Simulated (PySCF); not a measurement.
# Identify the compound

The spectra below were simulated for a compound C5H5NO2Si.

¹H NMR (400 MHz, computed): δ 12.07 (d, 1H), 9.60 (d, 1H), 7.48 (m, 1H), 7.45 (m, 1H), 4.67 (m, 1H).

¹³C{¹H} NMR (computed): δ 233.8 (CH), 198.2 (CH), 162.7 (CH), 147.9 (CH), 121.7 (C).

- shieldings: GIAO PBE0/pcSseg-1
- GFN2-xTB geometry
- program: PySCF 2.14.0 with density-fitted response routines
- a single conformation, non-relativistic, in vacuum

Scale: ¹H and ¹³C vs TMS (reference shieldings calculated alike).

Question: Choose the structure that fits.
A. N#C[Si@@H](C=O)/C=C\C=O
B. C#C/C=C(/C#N)O[SiH2]O
C. C#C[Si@H](O)c1ccno1

Answer: A. 

- The formula gives 5 degrees of unsaturation (no ring in the answer).
- 5 carbon signals for 5 carbons: no two carbons are equivalent.
- Carbon types of the structure: 1 × C, 4 × CH, leaving 1 H on heteroatoms.
- δC 198.2: aldehyde carbonyl carbon; the double bond to the heteroatom, with no lone-pair donor beside it, deshields it most.
- δC 162.7: β carbon of a C=C–C=O unit; conjugation with the carbonyl draws π density from the β position.
- δC 147.9: α carbon of a C=C–C=O unit; the olefinic region.
- δC 121.7: nitrile carbon; this is the usual window of a C≡N carbon, which has no attached hydrogen.
- δH 9.60: hydrogen on an aldehyde carbonyl carbon; the C=O anisotropy and electron withdrawal place aldehyde protons far downfield.

The others: C#C/C=C(/C#N)O[SiH2]O would give 3 signals for carbon-bound and other non-exchanging H, not 5; C#C[Si@H](O)c1ccno1 would give 4 signals for carbon-bound and other non-exchanging H, not 5.

Shifts are as computed. Against solution values, carbons near 30 ppm lie about +3 ppm off and those near 130 ppm about +5 ppm. Of 1211 compounds with measured shifts, 218 miss one by over three times the rms of a fit or turn the order of signals round; such compounds aren't used in these exercises. Multiplicities follow the n + 1 count of equivalent neighbours, as no J values were calculated; m marks all less simple cases, F and P coupling included.

Cost: 3 timed runs behind this (PBE0/pcSseg-1 NMR shielding; inputs of 14 atoms) took 26 to 99 s of wall time each, on one thread of various Arm Neoverse and Intel Xeon processors. The hosts were shared with other jobs.
